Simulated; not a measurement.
Relaxation of a periodic cell of 13 atoms, Ti5Se8 (surface 1T-TiSe2 monolayer, adsorbate Ti), to a largest force component of 0.08 eV/Å in at most 25 steps.

These are results of an electronic-structure code, DFT PBE-D3(BJ), scalar-relativistic, plane waves, PAW, not measurements. Settings: accuracy low, cutoff 420 eV, k mesh 2x2x1, fermi-dirac smearing 0.15 eV, no spin polarisation.

```xyz
13
Lattice="7.0800 0.0000 0.0000 -3.5400 6.1315 0.0000 0.0000 0.0000 15.9000" Properties=species:S:1:pos:R:3
Ti 0.000 0.000 2.450
Se 1.770 1.022 3.900
Se 0.000 2.044 1.000
Ti -1.770 3.066 2.450
Se 0.000 4.088 3.900
Se -1.770 5.110 1.000
Ti 3.540 0.000 2.450
Se 5.310 1.022 3.900
Se 3.540 2.044 1.000
Ti 1.770 3.066 2.450
Se 3.540 4.088 3.900
Se 1.770 5.110 1.000
Ti -1.720 2.992 5.990
```

Task: Where does it end, and by what steps?

Result: The run converged. Limits of this set-up: coarse k mesh, slab without dipole correction, a typed lattice constant that wasn't relaxed here, low accuracy level. After 6 steps the energy has fallen by 3.241 eV; Ti13 moved furthest, 0.85 Å.

| step | energy less start (eV) | largest force component (eV/Å) | accepted |
| --- | --- | --- | --- |
| 0 | 0.0000 | 3.116 | yes |
| 1 | -1.4701 | 3.359 | yes |
| 2 | -2.3108 | 2.840 | yes |
| 3 | -2.8904 | 1.656 | yes |
| 4 | -3.2116 | 0.406 | yes |
| 5 | -3.2394 | 0.154 | yes |
| 6 | -3.2414 | 0.013 | yes |

```xyz
13
Lattice="7.0800 0.0000 0.0000 -3.5400 6.1315 0.0000 0.0000 0.0000 15.9000" Properties=species:S:1:pos:R:3
Ti 0.090 0.044 2.444
Se 1.773 1.017 4.069
Se -0.020 2.052 0.950
Ti -1.766 3.060 2.560
Se 0.099 4.137 4.128
Se -1.767 5.075 0.949
Ti 3.456 0.045 2.443
Se 5.314 0.905 4.127
Se 3.568 2.053 0.949
Ti 1.774 2.962 2.444
Se 3.449 4.137 4.129
Se 1.774 5.104 1.055
Ti -1.765 3.058 5.145
```

Whether the end is a true minimum wasn't checked by a vibrational analysis.

The run took 50 s on 2 threads of Intel(R) Xeon(R) Platinum 8259CL CPU @ 2.50GHz (Skylake/Cascade Lake), with other jobs on the host, peak memory 1.3 GiB.
